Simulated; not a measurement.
Results of a calculation; reference values are marked as such.
Isoelectronic series with 44 electrons, each ion in its NIST ground configuration. Level of theory: scalar-relativistic Kohn-Sham, r2SCAN, spin-polarised, spherical densities, finite nucleus; open shells are filled with parallel spins first (spin-orbit coupling, left out, can overturn this in heavy ions); meta-GGA in the generalised Kohn-Sham scheme; Fermi nuclear charge, rms radius of each element as measured or else 0.836 A^(1/3) + 0.57 fm (a radial shooting solver on a logarithmic mesh with Libxc functionals). Total energies (hartree) and mean radii <r> (bohr) (* marks an orbital that is empty in some or all of the ions):

| ion | configuration | E (hartree) | 4d down | 5s up* | 4d up |
|---|---|---|---|---|---|
| Ru | [Kr] 4d7 5s1 | -4531.39370 | 1.729 | 3.248 | 1.679 |
| In5+ | [Kr] 4d8 | -5875.59602 | 1.073 | 1.956 | 1.068 |
| Xe10+ | [Kr] 4d8 | -7418.22972 | 0.8179 | 1.457 | 0.8159 |
| Pr15+ | [Kr] 4d8 | -9163.9897 | 0.6703 | 1.178 | 0.6691 |
| Gd20+ | [Kr] 4d8 | -11119.2260 | 0.5706 | 0.9927 | 0.5698 |
| Tm25+ | [Kr] 4d8 | -13291.8099 | 0.4978 | 0.8586 | 0.4972 |
| W30+ | [Kr] 4d8 | -15690.9636 | 0.4419 | 0.7561 | 0.4415 |
| Au35+ | [Kr] 4d8 | -18327.8599 | 0.3975 | 0.6745 | 0.3971 |
| Po40+ | [Kr] 4d8 | -21215.6159 | 0.3612 | 0.6078 | 0.3609 |
| Ac45+ | [Kr] 4d8 | -24370.2309 | 0.3309 | 0.5518 | 0.3307 |
| Pu50+ | [Kr] 4d8 | -27810.3578 | 0.3053 | 0.5040 | 0.3051 |
| Es55+ | [Kr] 4d8 | -31561.8080 | 0.2833 | 0.4625 | 0.2831 |
| Rf60+ | [Kr] 4d8 | -35651.7041 | 0.2641 | 0.4260 | 0.2640 |

Timing: 13 timed runs behind this took 0.13 to 0.16 s of wall time each (median 0.14 s), on one thread (processor not recorded).
